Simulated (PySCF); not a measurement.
**Working out the ionisation energy of Ga⁹⁺**

Ga⁹⁺ [Ar] 3d4 (5D) → Ga¹⁰⁺ [Ar] 3d3 (4F). All numbers are calculated (PySCF 2.14, the spin-free X2C one-electron Hamiltonian (Gaussian nucleus), in an even-tempered Gaussian basis (20 s from 0.49 bohr⁻², ratio 2.5; 13 p from 0.64 bohr⁻², ratio 2.5; 9 d from 0.64 bohr⁻², ratio 2.5; 4 f from 2.9 bohr⁻², ratio 2.7; 4 g from 4.3 bohr⁻², ratio 2.7)). Frozen: [Ne]; the 40 highest virtual orbitals dropped. Energies in hartree (1 hartree = 27.21139 eV):

```json
{"part": "UHF", "Ga⁹⁺ (lower)": "-1911.822064", "Ga¹⁰⁺ (upper)": "-1902.872867"}
{"part": "CCSD correlation", "Ga⁹⁺ (lower)": "-0.446799", "Ga¹⁰⁺ (upper)": "-0.416100"}
{"part": "(T)", "Ga⁹⁺ (lower)": "-0.004270", "Ga¹⁰⁺ (upper)": "-0.004307"}
```

Question: What does Hartree-Fock give?

Answer: (-1902.872867) − (-1911.822064) = 8.949197 hartree = 243.520 eV.

Question: What do CCSD and CCSD(T) give?

Answer: The CCSD correlation energies differ by 0.030699 hartree = 0.835 eV and the triples by -0.000037 hartree = -0.001 eV, so CCSD gives 244.355 eV and CCSD(T) 244.354 eV.

Reference: 244 ± 2.5 eV (theoretical estimate listed by NIST; NIST Atomic Spectra Database, ionization energies), between the lowest levels; spin-orbit coupling is absent from the calculation.

What remains against the reference includes basis incompleteness, the frozen core and higher excitations.

Timing: of two of the runs behind this (PySCF), the shorter took 1.8 min of wall time and the longer 2 min, on 2 threads of Arm Neoverse V2. The hosts were shared with other jobs. Work shared with other runs, such as the integrals, isn't counted.
